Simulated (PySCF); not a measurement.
# Spin-orbit coupling and the first ionisation energy along the alkali metals

Two-component X2C-1e calculated with PySCF 2.14: MP2 on generalised Hartree-Fock spinors (GMP2), with spin-orbit coupling off and on (screened by Boettger's factors); no Breit or QED terms. Values in eV; the references (NIST) lie between the lowest levels. Elements whose determinants are no pure J levels are left out.

```tsv
element	configurations	spin-free	with spin-orbit	shift	reference
K (x2c-QZVPPall-2c, [Ne] frozen)	[Ar] 4s1 → [Ar]	4.296	4.296	0.000	4.341
Rb (x2c-QZVPPall-2c, [Ar] 3d10 frozen)	[Kr] 5s1 → [Kr]	4.128	4.128	0.000	4.177
Cs (x2c-TZVPPall-2c, [Kr] 4d10 frozen)	[Xe] 6s1 → [Xe]	3.817	3.817	0.000	3.894
Fr (dyall-v2z, [Xe] 4f14 5d10 frozen)	[Rn] 7s1 → [Rn]	3.927	3.934	0.007	4.073
```

What remains against the references is mostly the basis and correlation beyond MP2.
